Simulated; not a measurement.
One change: `NBCCN` becomes `CCCBN`.

PBE0-D4/def2-TZVP geometries, multiplicity 1. Each molecule was computed in one conformer, which needn't be the lowest.

```
                                          property  `NBCCN`
             LUMO energy (ωB97M-V/def2-TZVPP) / eV     2.39
               HOMO–LUMO gap (PBE/def2-TZVPP) / eV     5.19
                HOMO energy (PBE0/def2-TZVPP) / eV    -6.71
               HOMO energy (B3LYP/def2-TZVPP) / eV    -6.49
             HOMO energy (ωB97M-V/def2-TZVPP) / eV    -9.12
size of the dipole moment (ωB97M-V/def2-TZVPP) / D     1.59
```

What does the change do to each property? (An estimate is asked.)

The program gave:
```
                                          property  `CCCBN`  shift
             LUMO energy (ωB97M-V/def2-TZVPP) / eV     2.32  -0.07
               HOMO–LUMO gap (PBE/def2-TZVPP) / eV     6.31   1.12
                HOMO energy (PBE0/def2-TZVPP) / eV    -8.05  -1.34
               HOMO energy (B3LYP/def2-TZVPP) / eV    -7.88  -1.39
             HOMO energy (ωB97M-V/def2-TZVPP) / eV   -10.36  -1.24
size of the dipole moment (ωB97M-V/def2-TZVPP) / D     1.68   0.09
```

With PBE0 the HOMO falls by 1.34 eV and the LUMO falls by 0.35 eV, so the gap widens by about 0.99 eV. PBE moves the HOMO by -1.45 eV and ωB97M-V by -1.24 eV. Dipoles are sizes alone; their direction can turn.

B3LYP here is the variant with VWN-RPA as its local correlation; programs differ in this.

Positive LUMOs are unbound, so they and the gaps depend on the basis.

Wall-clock times of runs on species here (14 to 15 atoms): PBE0-D4/def2-TZVPP single point (2 runs), 2 to 2.5 s each; wB97M-V/def2-TZVPP single point (2 runs), 7 to 10 s each; PBE0-D4/def2-TZVP relaxation (2 runs), 23 to 37 s each. They ran on 4 threads of Arm Neoverse V2 or Intel Xeon Platinum 8581C. The hosts were shared, so the times are rough. The program was a development build.
